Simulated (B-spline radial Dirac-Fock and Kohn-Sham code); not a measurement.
**L-shell conversion coefficients of Hs against transition energy**

These are calculated numbers from a radial atomic solver; the model is a Dirac-Hartree-Slater potential of the neutral atom with a Latter tail (no hole, which puts coefficients of high multipoles low close above an edge), finite nucleus with surface currents. Subshells within 1 keV of threshold and pair formation are left out.

```
energy (keV)        E1        E4       M1      M2        M3        M5
        40.3      1.36  1.24e+06      275   14300  1.04e+06  5.96e+08
          50     0.801    423000      146    5300    264000  1.22e+08
        52.3     0.717    333000      127    4320    199000  8.68e+07
        70.6     0.341     63000     52.8    1120     31200  8.97e+06
        71.9     0.325     56800     50.1    1030     28000  7.81e+06
        81.8     0.236     27100     34.3     584     12900  2.94e+06
         100     0.144      8460     19.1     245      3980    650000
         193    0.0296       194     2.88    16.7       112      5610
         200    0.0272       159     2.60    14.6      93.9      4390
         232    0.0194      70.2     1.71    8.28      45.2      1610
         302    0.0109      17.1    0.811    3.15      13.2       291
         321   0.00956      12.4    0.683    2.53      10.0       199
         357   0.00766      7.22    0.507    1.74      6.29       104
         370   0.00712      6.03    0.459    1.54      5.40      83.9
         467   0.00448      1.93    0.240   0.704      2.06      22.0
         500   0.00393      1.40    0.198   0.563      1.57      15.1
        1000   0.00114    0.0783   0.0290  0.0681     0.132     0.536
        1090  0.000989    0.0574   0.0228  0.0533     0.100     0.374
        1260  0.000778    0.0349   0.0152  0.0356    0.0640     0.210
        1570  0.000543    0.0173  0.00818  0.0195    0.0332    0.0929
        1790  0.000439    0.0117  0.00563  0.0137    0.0228    0.0588
        1940  0.000385   0.00926  0.00446  0.0111    0.0182    0.0449
        2000  0.000366   0.00850  0.00409  0.0102    0.0167    0.0406
```

Q: How fast do they fall between 1790 and 2000 keV?

A: As powers of the energy: E1 E^-1.62, E4 E^-2.86, M1 E^-2.88, M2 E^-2.64, M3 E^-2.80, M5 E^-3.34.

Cost: 7 of the runs behind this needed 0.42 to 7.7 s of wall time each (median 1.5 s), on one thread of AMD EPYC 9R45 (Zen 5). The hosts were shared, so the times are rough.
